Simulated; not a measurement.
Someone proposes this structure and relaxes it. Hf2O4, start arrangement: octahedron, atoms in the order Hf-O-O-O-O-Hf.

```xyz
6

Hf     0.0000     0.0000     1.4588
O      1.4529     0.0000     0.0000
O      0.0000     1.4529     0.0000
O     -1.4529     0.0000     0.0000
O      0.0000    -1.4529     0.0000
Hf     0.0000     0.0000    -1.4588
```
Charge 0, spin multiplicity 1.

The numbers are results of PBE0-D3(BJ)/def2-TZVP with def2 ECPs, restricted, not measurements.

After 6 energy evaluations the energy has fallen by 82.4 kcal/mol and the network of the start is kept, and the end is three-dimensional, 9 bonds (2 Hf with 5 neighbours, 4 O with 2 neighbours). The end point (D4h): saddle of order 3, 440i, 238i, 238i cm⁻¹. The lowest imaginary mode moves mainly O2, O3, O4, O5. The symmetry of the start probably held the run here.
Pushed off the saddle, the structure relaxes by a further 17.7 kcal/mol and now the bonds are those of the previous point: three-dimensional, 9 bonds (2 Hf with 5 neighbours, 4 O with 2 neighbours) (now against before: Hf–O 1.87/2.30 against 2.04 Å; Hf–Hf 2.58 against 2.44 Å; sorted bond angles differing by up to 17°). The end point (D2d): saddle of order 2, 180i, 180i cm⁻¹. The lowest imaginary mode moves mainly O2, O4, O3, O5.
Displaced along the imaginary modes, the structure relaxes by a further 103.1 kcal/mol and now the atoms rearrange to a network that is three-dimensional, 6 bonds (2 Hf with 3 neighbours, 2 O with 1 neighbour, 2 O with 2 neighbours). No longer counted as bonds: Hf1–O2 (2.30 → 4.05 Å), Hf1–Hf6 (2.58 → 2.97 Å), O3–Hf6 (2.30 → 4.05 Å). The end point (C2v): minimum.

Final geometry:
Bond lengths (Å): Hf1–O3 1.768, Hf1–O4 1.978, Hf1–O5 1.978, O2–Hf6 1.768, O4–Hf6 1.978, O5–Hf6 1.978; angles (°): O3–Hf1–O4 111.0, O3–Hf1–O5 111.0, O4–Hf1–O5 82.3, Hf1–O4–Hf6 97.4, Hf1–O5–Hf6 97.4, O2–Hf6–O4 111.0, O2–Hf6–O5 111.0, O4–Hf6–O5 82.3.

Spin–orbit coupling is left out, which matters for heavy atoms. The multiplicity was held at 1; other spin states were not compared, and one may lie lower. Bonds are judged by distance (1.2 times the sum of covalent radii, 1.32 for bridging hydrogen, 1.5 where pieces are held stiffly; atoms across a flat four-ring of two O, N, S or halogen bridges, and doubly bridged s-block atoms, are not joined).

The first relaxation and Hessian took around 3 core-minutes (rough).
